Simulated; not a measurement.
Valence configurations of Db (all share [Rn]). Method: scalar-relativistic Kohn-Sham, LDA (Slater exchange, Perdew-Wang correlation), spin-polarised, spherical densities, finite nucleus; open shells are filled with parallel spins first (spin-orbit coupling, left out, can overturn this in heavy ions); Fermi nuclear charge, rms radius 5.96 fm (estimated from 0.836 A^(1/3) + 0.57 fm); computed with a radial shooting solver on a logarithmic mesh with Libxc functionals. Energies are relative to 5f14 6d3 7s2; eigenvalues in eV for spin up.

| valence | E (eV) | moment (Bohr magnetons) | e(5f) | e(6d) | e(7p) | e(7s) |
|---|---|---|---|---|---|---|
| 5f14 6d3 7s2 | 0.000 | 3 | -23.479 | -3.594 | - | -6.992 |
| 5f13 6d4 7s2 | 21.528 | 5 | -28.995 | -4.636 | - | -7.422 |
| 5f12 6d5 7s2 | 46.763 | 7 | -34.568 | -5.661 | - | -7.784 |
| 5f13.5 6d3 7s2 7p0.5 | 11.761 | 4 | -27.855 | -5.238 | -2.037 | -8.077 |
| 5f14 6d3 7p2 | 10.229 | 5 | -26.961 | -6.536 | -3.160 | - |
| 5f14 6d2 7s2 7p1 | 2.667 | 3 | -26.641 | -5.712 | -2.479 | -8.618 |
| 5f14 6d3.5 7s1.5 | 1.020 | 4 | -22.908 | -3.436 | - | -6.968 |
| 5f13 6d3 7s2 7p1 | 25.288 | 5 | -32.364 | -6.968 | -2.570 | -9.161 |
| 5f14 6d3 7s1 7p1 | 4.071 | 5 | -25.213 | -5.213 | -2.468 | -8.448 |
| 5f14 6d4 7p1 | 7.398 | 5 | -24.124 | -4.668 | -2.366 | - |

NIST lists [Rn] 5f14 6d3 7s2 as the ground configuration; this level of theory agrees among the configurations tried. The energies are those of spherical high-spin densities, not of single terms.

Time and hardware: 10 timed runs behind this needed 0.46 to 0.52 s of wall time each (median 0.48 s), on one thread (processor not recorded).
